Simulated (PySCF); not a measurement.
Positional isomers: naphthalene chloro+silyl. Isolated molecules, 0 K electronic values unless said otherwise. Strings in code marks are SMILES.

Level of theory: PBE-D3(BJ)/def2-TZVP // PBE0-D4/def2-SVP (PySCF). All candidates: neutral, multiplicity 1. Delta-SCF ions had no search for a lower state. 

The LUMO is -2.42 eV and the dipole moment comes out as 0.55 D. The vertical ionisation energy (Delta-SCF) is 7.94 eV.

**Question.** Say which member has these values.
(A) `[SiH3]c1cc(Cl)c2ccccc2c1`
(B) `[SiH3]c1cccc2cc(Cl)ccc12`
(C) `[SiH3]c1cc2ccccc2cc1Cl`
(D) `[SiH3]c1ccc2cc(Cl)ccc2c1`

**Answer.** D, `[SiH3]c1ccc2cc(Cl)ccc2c1`. The others give `[SiH3]c1cc(Cl)c2ccccc2c1`: -2.42 eV, 1.57 D, 7.89 eV; `[SiH3]c1cccc2cc(Cl)ccc12`: -2.49 eV, 1.25 D, 7.96 eV; `[SiH3]c1cc2ccccc2cc1Cl`: -2.42 eV, 2.16 D, 7.93 eV
